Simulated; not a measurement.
A set of 12 reactions (group exchange), with CCSD(T)/CBS values in kJ/mol:

| reaction | ΔE |
| --- | --- |
| `N[SiH](F)CCl` + `FC/C=C/[SiH3]` → `N[SiH]([SiH3])CCl` + `F/C=C\CF` | 241.0 |
| `B[SiH2][SiH2]O` + `C=C=C=C` → `BC=C=C=C` + `O[SiH2][SiH3]` | -50.0 |
| `N[Si](N)(O)O[SiH3]` + `C[CH2][GeH3]` → `[SiH3]C[CH2][GeH3]` + `N[Si](N)(O)O` | 114.1 |
| `C[SiH2][SiH2]C=N` + `CSCF` → `C[SiH2]SCF` + `C[SiH2]C=N` | -99.7 |
| `B/C=C/C` + `BCB(O)F` → `BCB(B)F` + `C/C=C/O` | 265.6 |
| `[OH][Ga]([OH])[O][SiH3]` + `O[CH2][SnH3]` → `O[CH]([SiH3])[SnH3]` + `[OH][Ga]([OH])[OH]` | 103.8 |
| `CBCS` + BH₃ → `BCBC` + H₂S | -60.9 |
| `C[B](C)[GeH3]` + `NC(O)(F)C=S` → `N[C](O)(F)[GeH3]` + `CB(C)C=S` | -5.5 |
| `[OH][GeH2][NH]CF` + `[OH][GeH3]` → `[OH][GeH2][GeH2][OH]` + `NCF` | 2.5 |
| `[OH][Ga]([OH])[O][SiH3]` + `FCCF` → `[OH][Ga]([OH])[CH2]F` + `FCO[SiH3]` | 121.2 |
| `C[B](C)[GeH3]` + `Cl[SiH2]Cl` → `Cl[SiH](Cl)[GeH3]` + `CBC` | -19.1 |
| `CC[CH2][AlH][F]` + `N=C(N)O` → `N=[C](N)[AlH][F]` + `CCCO` | 57.8 |

Computed with an electronic-structure code on PBE0-D4/def2-TZVP structures; ΔE is electronic, products minus reactants. CCSD(T)/CBS is the MP2 limit (def2-TZVPP, def2-QZVPP) plus CCSD(T) − MP2 in def2-TZVPP, frozen cores. This one scheme is used for every species. Double bonds are as drawn, so ΔE can hold a change between cis and trans. DFT in def2-TZVPP. B3LYP here is the variant with VWN-RPA as its local correlation; programs differ in this. Elements past krypton have def2 core potentials. For Ga, Ge, Sn outer-core shells are correlated without core-valence functions, which leaves a few kJ/mol of doubt a bond. Scalar relativity is left out up to krypton. Each species was taken in one conformer, which may not be the lowest. Close contacts that the SMILES don't draw, and that count in the energies: S···B 2.15 Å in `CBCS`.

(1) Give the mean, mean absolute and largest difference (level minus CCSD(T)/CBS, kJ/mol) for: r2SCAN-D4, PBE0-D4, B3LYP-D4, ωB97X-V, B2PLYP, r2SCAN, PBE0, B3LYP, HF/def2-TZVPP, MP2/def2-TZVPP, SCS-MP2/def2-TZVPP, CCSD/def2-TZVPP, MP2/def2-QZVPP, HF/CBS(def2). (An estimate is asked.)

The largest T1 diagnostic in the set is 0.016, for `CB(C)C=S` (customary mark 0.02).

CCSD(T)/CBS is a level of theory with its own doubt, and the functionals carry their triple-zeta basis error, so these figures describe this set and don't rank the functionals.

Results:

(1) Computed: 
```tsv
level	mean	mean absolute	largest
r2SCAN-D4	-2.1	3.8	-12.8
PBE0-D4	-4.3	7.9	-24.7
B3LYP-D4	-3.3	5.5	-13.1
ωB97X-V	-1.8	4.2	-13.5
B2PLYP	-0.7	3.1	8.4
r2SCAN	-2.2	3.9	-12.1
PBE0	-4.4	7.7	-22.7
B3LYP	-3.6	6.3	-11.0
HF/def2-TZVPP	5.7	11.8	33.4
MP2/def2-TZVPP	3.0	5.9	10.0
SCS-MP2/def2-TZVPP	3.2	5.3	9.4
CCSD/def2-TZVPP	1.8	2.8	7.9
MP2/def2-QZVPP	2.5	5.7	13.2
HF/CBS(def2)	6.0	12.8	35.1
```

Wall times of runs on species here (3 to 14 atoms): PBE0-D4/def2-TZVPP single point (46 runs), 0.25 to 6.5 s each on 2 to 4 threads, plus one NVIDIA H100 GPU for 2 of the runs; wB97X-V/def2-TZVPP single point (46 runs), 0.45 to 14 s each on 2 to 4 threads, plus one NVIDIA H100 GPU for 2 of the runs; MP2/def2-QZVPP single point (41 runs), 4.7 to 53 s each on 2 to 4 threads, plus one NVIDIA H100 GPU for 3 of the runs; PBE0-D4/def2-TZVP vibrational analysis (33 runs), 2.9 s to 3.8 min each on 2 to 4 threads. They ran on various AMD EPYC, Arm Neoverse and Intel Xeon processors (where recorded). Some hosts and some GPUs were shared with other jobs. The program was a development build.
